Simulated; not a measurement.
An input meant for SbH2(SMe) (CH₅SSb) (charge 0, triplet).

```yaml
crystal:
  periodic: [true, true, true]
  atoms:
    - {symbol: Sb, position_ang: [0.821165, 1.623574, 0.204021]}
    - {symbol: H, position_ang: [2.273546, 1.642373, -0.735872]}
    - {symbol: H, position_ang: [0.151625, 2.845875, -0.816968]}
    - {symbol: S, position_ang: [-0.222572, -0.220125, -1.017716]}
    - {symbol: C, position_ang: [-0.676743, -1.293763, 0.392770]}
    - {symbol: H, position_ang: [0.207872, -1.650015, 0.934566]}
    - {symbol: H, position_ang: [-1.192068, -2.159121, -0.044357]}
    - {symbol: H, position_ang: [-1.362834, -0.788779, 1.083566]}
basis:
  gaussian: {orbitals: def2-TZVP}
magnetization: {spin_polarized: true, initial_magnetization: 2}
hamiltonian: {xc: {name: wB97}}
scf: {omitted_lower_state_checks: [starts]}
```

```sh
$ dft run in.yaml --threads 4 --pin off --events-out ev --progress --plain --max-ram 3916MiB
```

Shortened log:

```
Error: YAML parse error: error: line 2 column 3: crystal: missing field `lattice` (a structure is typed as `lattice` and `atoms`, a molecule's as `atoms` in Å alone, or read from a run's directory, `checkpoint`)
 --> <input>:2:3
1 | crystal:
2 |   periodic: [true, true, true]
3 |   atoms:
4 |     - {symbol: Sb, position_ang: [0.821165, 1.623574, 0.204021]}
```

In this input the species is marked periodic without a cell. The input was rejected before any iteration.

Cost: the calculation behind this (8 atoms in its input) lasted 0.05 s of wall time on 4 threads of Arm Neoverse V1. The host was shared, so the time is rough. The program was a development build.
